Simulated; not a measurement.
A nudged elastic band was laid between two geometries of Ge2H6O + H2 (11 atoms, charge 0, multiplicity 1).

These are results of RKS PBE-D4/def2-SVP, not measurements.

```yaml
movable_images: 7
climbing_image: yes
spring: 5.0 eV/Å²
optimiser: quadratic models (default)
start_path: through a guess of the saddle point
force_threshold: 0.03 eV/Å
iteration_limit: 60
end_points: relaxed
```

Image 0:

```xyz
11
Properties=species:S:1:pos:R:3
Ge -0.093 -0.261 -0.306
O 0.045 -0.102 1.501
H -0.836 -0.006 1.909
Ge 2.217 -0.268 -1.062
H 2.981 -1.459 -0.427
H 2.257 -0.415 -2.607
H 2.916 1.058 -0.667
H -0.922 0.930 -0.881
H -0.837 -1.589 -0.649
H 1.188 2.553 2.711
H 0.955 1.877 2.420
```

Image 8:

```xyz
11
Properties=species:S:1:pos:R:3
Ge -0.231 0.676 -0.456
O 1.278 -0.114 2.221
H 0.491 -0.685 2.302
Ge 2.053 -0.099 -0.792
H 2.226 -1.544 -0.265
H 2.383 -0.103 -2.314
H 3.057 0.847 -0.090
H -0.928 1.080 -1.787
H -1.108 -0.429 0.200
H -0.279 1.920 0.477
H 0.927 0.768 2.445
```

Q: Which bonds break or form, and what moves?

A: Bonds broken: Ge1–O2, H10–H11. Bonds formed: Ge1–H10, O2–H11. Ge2H6O + H2 becomes Ge2H6 + H2O.

Q: Give the energies along the band, and the barrier.

A: The forces met the threshold. The highest image is number 4 of 0 to 8, 148.9 kJ/mol above the first end and 166.5 kJ/mol above the last; the last end lies 17.6 kJ/mol below the first. Neighbouring images differ by up to 1.5 eV, so the band resolves the path poorly. A vibrational analysis at the climbing image gives one clearly imaginary mode, 1146i cm⁻¹: a first-order saddle point. The orbitals stay closed-shell, which can raise the energy where a bond breaks towards radicals; this wasn't checked here.

```json
{"image": "0", "path coordinate (Å)": "0.00", "energy (kJ/mol)": "0.0", "Ge1–O2 (Å)": "1.82", "H10–H11 (Å)": "0.77", "Ge1–H10 (Å)": "4.32"}
{"image": "1", "path coordinate (Å)": "1.44", "energy (kJ/mol)": "1.5", "Ge1–O2 (Å)": "1.82", "H10–H11 (Å)": "0.77", "Ge1–H10 (Å)": "4.04"}
{"image": "2", "path coordinate (Å)": "2.88", "energy (kJ/mol)": "2.6", "Ge1–O2 (Å)": "1.82", "H10–H11 (Å)": "0.77", "Ge1–H10 (Å)": "4.02"}
{"image": "3", "path coordinate (Å)": "4.31", "energy (kJ/mol)": "8.1", "Ge1–O2 (Å)": "1.82", "H10–H11 (Å)": "0.77", "Ge1–H10 (Å)": "3.14"}
{"image": "4", "path coordinate (Å)": "5.75", "energy (kJ/mol)": "148.9", "Ge1–O2 (Å)": "2.06", "H10–H11 (Å)": "1.10", "Ge1–H10 (Å)": "1.96"}
{"image": "5", "path coordinate (Å)": "7.19", "energy (kJ/mol)": "9.6", "Ge1–O2 (Å)": "3.09", "H10–H11 (Å)": "1.71", "Ge1–H10 (Å)": "1.56"}
{"image": "6", "path coordinate (Å)": "8.63", "energy (kJ/mol)": "-8.6", "Ge1–O2 (Å)": "3.20", "H10–H11 (Å)": "2.36", "Ge1–H10 (Å)": "1.55"}
{"image": "7", "path coordinate (Å)": "10.08", "energy (kJ/mol)": "-13.2", "Ge1–O2 (Å)": "3.16", "H10–H11 (Å)": "2.62", "Ge1–H10 (Å)": "1.56"}
{"image": "8", "path coordinate (Å)": "11.52", "energy (kJ/mol)": "-17.6", "Ge1–O2 (Å)": "3.17", "H10–H11 (Å)": "2.58", "Ge1–H10 (Å)": "1.56"}
```

Q: What is the geometry of the highest image?

A: 
```xyz
11
Properties=species:S:1:pos:R:3:forces:R:3
Ge 0.171 -0.041 0.063 0.00 0.00 0.00
O -0.016 0.423 2.065 0.00 0.00 0.00
H -0.940 0.373 2.394 0.00 0.00 0.00
Ge 2.400 -0.158 -0.916 0.00 0.00 0.00
H 2.582 -1.448 -1.766 0.00 0.00 0.00
H 2.649 1.092 -1.798 0.00 0.00 0.00
H 3.435 -0.179 0.238 0.00 0.00 0.00
H -0.969 0.519 -0.834 0.00 0.00 0.00
H -0.273 -1.505 0.445 0.00 0.00 0.00
H 0.586 1.814 0.541 0.00 0.00 0.00
H 0.245 1.426 1.509 0.00 0.00 0.00
```

Time of the run: 8.3 min on 4 threads of Arm Neoverse V1 (shared host), peak memory 0.22 GiB.
